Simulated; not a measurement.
A set of 12 reactions (hydrolysis), with CCSD(T)/CBS values in kJ/mol:

```csv
reaction,ΔE
`CB1CS1` + H₂O → `OB1CS1` + CH₄,-97.5
`C[N](C)[GaH][Br]` + H₂O → `[OH][GaH][Br]` + `CNC`,-5.7
`B/C(O)=C/C` + H₂O → `CC=C(O)O` + BH₃,95.9
`C[S][Mg][NH2]` + H₂O → `[NH2][Mg][OH]` + CH₃SH,-1.7
`[CH3][Zr]([CH3])([CH3])[CH3]` + H₂O → `[CH3][Zr]([CH3])([CH3])[OH]` + CH₄,-193.2
`F[Si]1([AlH2])C[SiH2]1` + H₂O → `O[Si]1(F)C[SiH2]1` + `[AlH3]`,-32.6
`F[SiH2][SiH2]Cl` + H₂O → `O[SiH2][SiH2]Cl` + H–F,39.0
`[OH][Cd][O][SiH3]` + H₂O → `[OH][Cd][OH]` + `O[SiH3]`,24.4
`FB1CC1F` + H₂O → `OC1CB1F` + H–F,-6.5
`O[Si](F)(Br)O[SiH3]` + H₂O → `O[Si](O)(F)O[SiH3]` + HBr,-21.6
`[CH3][Ge]([CH3])([OH])[F]` + H₂O → `[CH3][Ge]([OH])([OH])[F]` + CH₄,-53.8
`O[SiH](O)C[SiH2]Cl` + H₂O → `O[SiH2]C[SiH](O)O` + HCl,11.6
```

Computed with an electronic-structure code on PBE0-D4/def2-TZVP structures; ΔE is electronic, products minus reactants. CBS: MP2 limit from def2 TZ/QZ plus the TZ coupled-cluster correction, frozen cores. This one scheme is used for every species. Functionals use def2-TZVPP. B3LYP here is the variant with VWN-RPA as its local correlation; programs differ in this. Elements past krypton have def2 core potentials. For Br, Cd, Ga, Ge, Mg, Zr outer-core shells are correlated without core-valence functions, which leaves a few kJ/mol of doubt a bond. Scalar relativity is left out up to krypton. Each species was taken in one conformer, which may not be the lowest.

**Question.** Give the mean, mean absolute and largest difference (level minus CCSD(T)/CBS, kJ/mol) for: PBE-D4, r2SCAN-D4, PBE0-D4, ωB97M-V, PBE, r2SCAN, PBE0, B3LYP, MP2/def2-TZVPP, CCSD(T)/def2-TZVPP, SCS-MP2/def2-QZVPP, HF/CBS(def2), MP2/CBS(def2), CCSD/CBS(def2). (Estimate.)

**Answer.** Computed: 
```
             level   mean  mean absolute  largest
            PBE-D4    2.5            6.5     31.6
         r2SCAN-D4   -3.1            5.5    -11.7
           PBE0-D4    1.0            4.9     17.0
           ωB97M-V   -4.4            5.2    -11.5
               PBE    0.2            6.5     27.0
            r2SCAN   -3.7            6.1    -13.8
              PBE0   -1.0            4.9    -14.1
             B3LYP   -7.7            9.9    -20.7
    MP2/def2-TZVPP   -3.0            3.4    -10.1
CCSD(T)/def2-TZVPP   -3.1            3.6     -8.1
SCS-MP2/def2-QZVPP   -4.5            4.8    -18.7
      HF/CBS(def2)  -14.9           19.0    -60.4
     MP2/CBS(def2)    0.1            3.0     -7.4
    CCSD/CBS(def2)   -1.9            2.4    -10.3
```

The largest T1 diagnostic in the set is 0.017, for `[OH][Cd][OH]` (customary mark 0.02).

CCSD(T)/CBS is a level of theory with its own doubt, and the functionals carry their triple-zeta basis error, so these figures describe this set and don't rank the functionals.

Wall times of runs on species here (2 to 17 atoms): PBE-D4/def2-TZVPP single point (34 runs), 0.2 to 12 s each on 2 to 4 threads, plus one NVIDIA H100 GPU for 6 of the runs; CCSD(T)/def2-QZVPP single point (9 runs), 0.75 to 22 s each on 2 to 4 threads, plus one NVIDIA H100 GPU for one of the runs; MP2/def2-QZVPP single point (25 runs), 1.9 to 43 s each on 2 to 4 threads, plus one NVIDIA H100 GPU for 7 of the runs; PBE0-D4/def2-TZVP vibrational analysis (25 runs), 0.8 s to 3.5 min each on 2 to 4 threads, plus one NVIDIA H100 GPU for 2 of the runs. They ran on various AMD EPYC, Arm Neoverse and Intel Xeon processors (where recorded). Some hosts and some GPUs were shared with other jobs. The program was a development build.
